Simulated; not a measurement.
Values are calculated unless marked as measured or tabulated.
Ionisation ladder of fermium, from Fm I to Fm VII. Each ion is in the ground configuration listed by NIST, and IE = E(next ion) - E(this ion). Code: a radial shooting solver on a logarithmic mesh with Libxc functionals. Model: scalar-relativistic Kohn-Sham, BLYP, spin-polarised, spherical densities, finite nucleus; open shells are filled with parallel spins first (spin-orbit coupling, left out, can overturn this in heavy ions); Fermi nuclear charge, rms radius 5.89 fm (estimated from 0.836 A^(1/3) + 0.57 fm).

species  configuration  E (hartree)  IE, Delta-SCF (eV)  IE, NIST (eV)       kind  error (eV)
Fm I     [Rn] 5f12 7s2  -34694.1365               6.549            6.5  semi-emp.      +0.049
Fm II    [Rn] 5f12 7s1  -34693.8959              12.916           12.4  semi-emp.      +0.516
Fm III       [Rn] 5f12  -34693.4212              26.214           23.2  semi-emp.      +3.014
Fm IV        [Rn] 5f11  -34692.4579              41.732           39.3  semi-emp.      +2.432
Fm V         [Rn] 5f10  -34690.9242              58.603             55     theory      +3.603
Fm VI         [Rn] 5f9  -34688.7706              76.621             74     theory      +2.621
Fm VII        [Rn] 5f8  -34685.9548              95.650             93     theory      +2.650

Reference values: NIST Atomic Spectra Database (exp. = measured, semi-emp. = semi-empirical, theory = theoretical value adopted there). The ionisation energy per charge of the ion left behind rises most, in proportion, at Fm III ([Rn] 5f12), from 6.458 to 8.738 eV. Against the entries that are not theoretical the mean signed error is +6.0 % and the largest +13.0 %. Open shells are spherical and high-spin; term and fine-structure splittings are not resolved. Spin-orbit splitting is averaged out at the scalar-relativistic level.

Cost: 8 timed runs behind this needed 0.32 to 3.8 s of wall time each (median 0.36 s), on one thread (processor not recorded).
